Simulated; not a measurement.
Question: Method: scalar-relativistic Kohn-Sham, PBE, spin-unpolarised, spherical densities, finite nucleus; Fermi nuclear charge, rms radius of each element as measured or else 0.836 A^(1/3) + 0.57 fm; computed with a radial shooting solver on a logarithmic mesh with Libxc functionals. Each species is in its NIST ground configuration. Rank Fm4+, Am4+, Pu4+, Th4+, Es4+, Lr4+, Np4+, Md4+, Ac4+, Pa4+, U4+, Cm4+, Bk4+, No4+, Cf4+ by Delta-SCF ionisation energy (eV), largest first.

Answer: Lr4+ 64.542, No4+ 63.233, Md4+ 61.885, Th4+ 61.013, Fm4+ 60.495, Es4+ 59.061, Ac4+ 58.289, Cf4+ 57.579, Bk4+ 56.048, Cm4+ 54.461, Am4+ 52.815, Pu4+ 51.102, Np4+ 49.314, U4+ 47.440, Pa4+ 45.464.

Run times: 30 timed runs behind this took 0.11 to 0.13 s of wall time each (median 0.12 s), on one thread (processor not recorded).
